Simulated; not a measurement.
The numbers below are computed, except where a source is named.
Species: P4+. Configuration: [He] 2s2 2p5 3s1 3d1 (not the ground configuration).

Code: a radial shooting solver on a logarithmic mesh with Libxc functionals. Model: Dirac Kohn-Sham, PW91, spin-unpolarised, spherical densities, point nucleus; open shells are shared between the two j in proportion to 2j + 1.

Energy parts (hartree):
| part | energy |
|---|---|
| total | -332.16583 |
| kinetic | 333.50878 |
| electron-nucleus | -762.54012 |
| Hartree | 117.52491 |
| exchange-correlation | -20.65941 |

Orbitals (lengths in bohr, moments of r in powers of bohr; <r^-3> diverges for s and p1/2):
| orbital | occ. | eigenvalue (hartree) | <r^-3> | <r^2> |
|---|---|---|---|---|
| 1s1/2 | 2 | -80.16440 | - | 0.01442 |
| 2s1/2 | 2 | -9.32161 | - | 0.3019 |
| 2p1/2 | 1.66667 | -7.60049 | - | 0.2642 |
| 2p3/2 | 3.33333 | -7.56352 | 68.47 | 0.2663 |
| 3s1/2 | 1 | -2.37416 | - | 2.603 |
| 3d3/2 | 0.4 | -1.38859 | 0.7168 | 3.561 |
| 3d5/2 | 0.6 | -1.38819 | 0.7146 | 3.564 |

The highest occupied level is 3d5/2 at -37.775 eV. The density falls to 0.001 e/bohr^3 at r = 3.10 bohr. Summed over all electrons, <r^2> = 8.126 bohr^2, which gives a Langevin (diamagnetic) susceptibility term of -6.44 x 10^-6 cm^3/mol.

Timing: the calculation behind this took 0.08 s (wall time) on one thread (processor not recorded).
